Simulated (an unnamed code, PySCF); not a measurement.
Gas-phase reaction R1 → P1 + P2, each structure at its B3LYP-D3(BJ)/def2-TZVP stationary point, reached from a drawn start (curvature not checked).
R1, F2Fe (SMILES [F][Fe][F]) (charge 0, multiplicity 5):
```xyz
3

Fe     0.00000     0.00001    -0.00015
F      1.75865    -0.00362     0.00805
F     -1.75865     0.00361    -0.00790
```
P1, FFe (SMILES [F][Fe]) (charge 0, multiplicity 6):
```tsv
atom	x (Å)	y (Å)	z (Å)
Fe	-0.0093	-0.0187	-0.8930
F	0.0093	0.0187	0.8930
```
P2: F atom, charge 0, multiplicity 2.

| level | reaction energy (kcal/mol) | cost |
|---|---|---|
| HF/def2-SVP | 82.66 | - |
| HF/def2-TZVPP | 84.49 | - |
| HF/def2-QZVPP | 85.39 | - |
| SVWN5/def2-TZVPP | 161.46 | ×0.4 |
| PBE/def2-TZVPP | 141.07 | ×1 |
| BLYP/def2-TZVPP | 140.47 | ×0.8 |
| revPBE/def2-TZVPP | 134.65 | ×0.8 |
| r2SCAN/def2-TZVPP | 134.45 | ×3 |
| B97M-V/def2-TZVPP | 134.61 | ×2 |
| B3LYP/def2-TZVPP | 133.85 | ×0.8 |
| PBE0/def2-TZVPP | 130.25 | ×0.5 |
| BHLYP/def2-TZVPP | 123.48 | ×0.6 |
| M06-2X/def2-TZVPP | 118.65 | - |
| CAM-B3LYP/def2-TZVPP | 136.90 | ×0.9 |
| wB97X-V/def2-TZVPP | 137.61 | ×3 |
| wB97M-V/def2-TZVPP | 136.12 | ×3 |
| B2PLYP/def2-TZVPP | 133.56 | ×2 |
| MP2/def2-SVP | 124.74 | - |
| MP2/def2-TZVPP | 134.42 | - |
| MP2/def2-QZVPP | 138.39 | - |
| SCS-MP2/def2-SVP | 122.18 | - |
| SCS-MP2/def2-TZVPP | 132.71 | - |
| SCS-MP2/def2-QZVPP | 136.98 | - |
| CCSD/def2-SVP | 119.14 | - |
| CCSD/def2-TZVPP | 125.73 | - |
| CCSD/def2-QZVPP | 129.14 | - |
| CCSD(T)/def2-SVP | 120.42 | ×0.3 |
| CCSD(T)/def2-TZVPP | 128.99 | ×1 |
| CCSD(T)/def2-QZVPP | 132.86 | ×4 |

P less R. No zero-point or thermal terms; open shells are unrestricted; no spin–orbit coupling. The spin states of the d-block species are the ones drawn and need not be the lowest.

Cores are frozen in the correlated methods.

Programs: the unnamed code with Gaussian orbitals; PySCF for M06-2X. No computed number here is a measurement.

Costs are rough ratios of core time to PBE/def2-TZVPP (about 40 s over the structures, on one shared machine); a dash marks a level with no comparable run of its own.
